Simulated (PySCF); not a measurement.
Isomers of C7H13FSi, mass 144.077 u with the commonest isotopes. Method: PBE0/pcSseg-1 in PySCF (dipole) on a GFN2-xTB geometry, gas phase. One conformer each, none proved a minimum here; rigid rotors.

Question: Order these by rotational constant A, largest first.
A. `[CH2:1]=[CH:2][Si@@H:3]1[CH2:4][CH2:5][C@@H:6]1[C@@H:7]([CH3:8])[F:9]` with C1–C2–Si3–C4 -135°, C5–C6–C7–C8 -176°
B. `[CH3:1][C:2]#[C:3][Si@@H:4]([F:5])[C@H:6]([CH3:7])[CH2:8][CH3:9]` with C3–Si4–C6–C7 64°, Si4–C6–C8–C9 -169°
C. `[CH2:1]=[C:2]([CH3:3])[C@@H:4]1[CH2:5][SiH2:6][C@@H:7]1[CH2:8][F:9]` with C1–C2–C4–C5 -167°, Si6–C7–C8–F9 71°, C2–C4–C5–Si6 -143°, C4–C5–Si6–C7 15°, C5–Si6–C7–C8 101°, C2–C4–C7–Si6 146°
D. `[F:1][C@@H:2]1[CH2:3][CH2:4][CH:5]=[CH:6][C@@H:7]1[CH2:8][SiH3:9]` with C6–C7–C8–Si9 67°, F1–C2–C3–C4 173°, C2–C3–C4–C5 45°, C3–C4–C5–C6 -15°, C5–C6–C7–C8 105°

Answer: D (1993 MHz), C (1719 MHz), B (1585 MHz), A (1545 MHz).

Question: Order these by rotational constant B, largest first.
A. `[CH2:1]=[CH:2][Si@@H:3]1[CH2:4][CH2:5][C@@H:6]1[C@@H:7]([CH3:8])[F:9]` with C1–C2–Si3–C4 -135°, C5–C6–C7–C8 -176°
B. `[CH3:1][C:2]#[C:3][Si@@H:4]([F:5])[C@H:6]([CH3:7])[CH2:8][CH3:9]` with C3–Si4–C6–C7 64°, Si4–C6–C8–C9 -169°
C. `[CH2:1]=[C:2]([CH3:3])[C@@H:4]1[CH2:5][SiH2:6][C@@H:7]1[CH2:8][F:9]` with C1–C2–C4–C5 -167°, Si6–C7–C8–F9 71°, C2–C4–C5–Si6 -143°, C4–C5–Si6–C7 15°, C5–Si6–C7–C8 101°, C2–C4–C7–Si6 146°
D. `[F:1][C@@H:2]1[CH2:3][CH2:4][CH:5]=[CH:6][C@@H:7]1[CH2:8][SiH3:9]` with C6–C7–C8–Si9 67°, F1–C2–C3–C4 173°, C2–C3–C4–C5 45°, C3–C4–C5–C6 -15°, C5–C6–C7–C8 105°

Answer: A (1242 MHz), C (1070 MHz), D (947.2 MHz), B (751.4 MHz).

Question: Order these by radius of gyration √(Σ m r²/M), smallest first.
A. `[CH3:1][C:2]#[C:3][Si@@H:4]([F:5])[C@H:6]([CH3:7])[CH2:8][CH3:9]` with C3–Si4–C6–C7 64°, Si4–C6–C8–C9 -169°
B. `[CH2:1]=[CH:2][Si@@H:3]1[CH2:4][CH2:5][C@@H:6]1[C@@H:7]([CH3:8])[F:9]` with C1–C2–Si3–C4 -135°, C5–C6–C7–C8 -176°
C. `[F:1][C@@H:2]1[CH2:3][CH2:4][CH:5]=[CH:6][C@@H:7]1[CH2:8][SiH3:9]` with C6–C7–C8–Si9 67°, F1–C2–C3–C4 173°, C2–C3–C4–C5 45°, C3–C4–C5–C6 -15°, C5–C6–C7–C8 105°
D. `[CH2:1]=[C:2]([CH3:3])[C@@H:4]1[CH2:5][SiH2:6][C@@H:7]1[CH2:8][F:9]` with C1–C2–C4–C5 -167°, Si6–C7–C8–F9 71°, C2–C4–C5–Si6 -143°, C4–C5–Si6–C7 15°, C5–Si6–C7–C8 101°, C2–C4–C7–Si6 146°

Answer: B (2.141 Å), D (2.200 Å), C (2.276 Å), A (2.486 Å).

```tsv
SMILES	point group	Ia (u·Å²)	Ib (u·Å²)	Ic (u·Å²)	κ	μa (D)	μb (D)	μc (D)
C=C(C)[C@@H]1C[SiH2][C@@H]1CF	C1	294.03	472.18	628.38	-0.42	1.42	1.32	0.24
F[C@@H]1CCC=C[C@@H]1C[SiH3]	C1	253.61	533.53	705.89	-0.64	0.96	1.49	0.09
CC#C[Si@@H](F)[C@H](C)CC	C1	318.80	672.57	790.10	-0.76	0.98	2.40	0.68
C=C[Si@@H]1CC[C@@H]1[C@@H](C)F	C1	327.20	407.04	586.72	0.11	0.13	0.05	1.28
```

Time and hardware: 4 timed runs behind this (PBE0/pcSseg-1 NMR shielding; inputs of 22 atoms) took 94 s to 2.1 min of wall time each, on one thread of Arm Neoverse N1 or Intel Xeon at 2.5 GHz. The hosts were shared with other jobs, which can slow a run.
